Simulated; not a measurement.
Th XI, configuration [Hg].

All-electron calculation, Dirac Kohn-Sham, exchange-only PBE, spin-unpolarised, spherical densities, finite nucleus; Fermi nuclear charge, rms radius 5.7848 fm. Program: a radial shooting solver on a logarithmic mesh with Libxc functionals.

Energy parts (eV):
total: -720937.37
kinetic: 872047.28
electron-nucleus: -1840019.41
Hartree: 259274.51
exchange: -12239.75

Orbitals (lengths in bohr, moments of r in powers of bohr):
orbital  occ.  eigenvalue (eV)      <r>  small-component weight
1s1/2       2        -109797.5  0.01411                1.21e-01
2s1/2       2        -20445.96  0.05847                2.84e-02
2p1/2       2        -19724.41  0.04746                2.85e-02
2p3/2       4        -16291.48  0.05741                2.43e-02
3s1/2       2        -5219.879   0.1521                9.71e-03
3p1/2       2        -4887.971   0.1430                9.67e-03
3p3/2       4        -4101.696   0.1610                8.44e-03
3d3/2       4        -3564.973   0.1390                8.33e-03
3d5/2       6        -3403.560   0.1443                8.02e-03
4s1/2       2        -1407.658   0.3316                3.49e-03
4p1/2       2        -1258.382   0.3302                3.39e-03
4p3/2       4        -1055.585   0.3662                2.92e-03
4d3/2       4        -814.7265   0.3641                2.71e-03
4d5/2       6        -777.1820   0.3750                2.59e-03
4f5/2       6        -461.2485   0.3671                2.25e-03
4f7/2       8        -451.6634   0.3725                2.20e-03
5s1/2       2        -407.5392   0.6959                1.10e-03
5p1/2       2        -350.3430   0.7251                1.01e-03
5p3/2       4        -303.2347   0.8013                8.56e-04
5d3/2       4        -218.4439   0.8948                6.82e-04
5d5/2       6        -211.2897   0.9199                6.51e-04
6s1/2       2        -159.8034    1.412                3.37e-04

The highest occupied level is 6s1/2 at -159.80 eV. For comparison, the ionisation energy in NIST's Atomic Spectra Database is 165 eV (theoretical). In exact Kohn-Sham theory the highest level is minus the ionisation energy, but local and semilocal functionals leave it too shallow, through self-interaction and a potential that decays too fast; potentials with the right tail come closer. The electron density at the nucleus is 5.217e+06 e/bohr^3. The density falls to 0.001 e/bohr^3 at r = 2.58 bohr. Summed over all electrons, <r^2> = 24.35 bohr^2, which gives a Langevin (diamagnetic) susceptibility term of -19.3 x 10^-6 cm^3/mol.

Cost: the calculation behind this took 0.15 s of wall time on one thread (processor not recorded).
